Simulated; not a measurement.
All-electron atom: the astatine ion At47+ in [Kr] 4d2.

Method: Dirac Kohn-Sham, exchange-only PBE, spin-unpolarised, spherical densities, finite nucleus; open shells fill j = l - 1/2 first; Fermi nuclear charge, rms radius 5.5391 fm; computed with a radial shooting solver on a logarithmic mesh with Libxc functionals.

Energy parts (hartree):
total: -21383.7819
kinetic: 25488.4017
electron-nucleus: -50943.2191
Hartree: 4389.2145
exchange: -318.1790

Orbitals (lengths in bohr, moments of r in powers of bohr; r(max) is where P^2 peaks; r(90%) holds 90 % of the orbital's charge):
\begin{tabular}{lrrrrrrr}
orbital & occ. & eigenvalue (hartree) & r(max) & <1/r> & <r> & r(90%) & small-component weight \\ \hline
1s1/2 & 2 & -3602.367 & 0.009301 & 107.1 & 0.01529 & 0.0281 & 1.06e-01 \\
2s1/2 & 2 & -723.2768 & 0.05455 & 26.69 & 0.06355 & 0.1000 & 2.47e-02 \\
2p1/2 & 2 & -699.3066 & 0.03964 & 26.65 & 0.05193 & 0.0871 & 2.48e-02 \\
2p3/2 & 4 & -603.6836 & 0.04769 & 20.82 & 0.06120 & 0.0994 & 2.16e-02 \\
3s1/2 & 2 & -238.9026 & 0.1527 & 9.900 & 0.1634 & 0.240 & 8.55e-03 \\
3p1/2 & 2 & -228.2368 & 0.1419 & 9.809 & 0.1540 & 0.232 & 8.50e-03 \\
3p3/2 & 4 & -206.0566 & 0.1577 & 8.286 & 0.1700 & 0.254 & 7.60e-03 \\
3d3/2 & 4 & -188.9804 & 0.1219 & 8.169 & 0.1470 & 0.228 & 7.44e-03 \\
3d5/2 & 6 & -184.2750 & 0.1261 & 7.839 & 0.1518 & 0.234 & 7.21e-03 \\
4s1/2 & 2 & -110.2096 & 0.3258 & 4.690 & 0.3307 & 0.469 & 3.69e-03 \\
4p1/2 & 2 & -105.5096 & 0.3204 & 4.614 & 0.3262 & 0.467 & 3.62e-03 \\
4p3/2 & 4 & -98.34435 & 0.3457 & 4.094 & 0.3500 & 0.500 & 3.33e-03 \\
4d3/2 & 2 & -90.98355 & 0.3282 & 3.975 & 0.3371 & 0.491 & 3.18e-03 \\
4d5/2 & 0 & -89.47287 & 0.3351 & 3.862 & 0.3437 & 0.500 & 3.11e-03 \\
\end{tabular}

The highest occupied level is 4d3/2 at -2475.8 eV. For comparison, the ionisation energy in NIST's Atomic Spectra Database is 2510 eV (theoretical). In exact Kohn-Sham theory the highest level is minus the ionisation energy, but local and semilocal functionals leave it too shallow, through self-interaction and a potential that decays too fast; potentials with the right tail come closer. The electron density at the nucleus is 3.507e+06 e/bohr^3. The density falls to 0.001 e/bohr^3 at r = 0.91 bohr.

Beside tabulated values, note that spin-unpolarised runs miss the spin-polarisation part of the exchange energy of open shells.

The run behind this needed 0.1 s of wall time on one thread (processor not recorded).
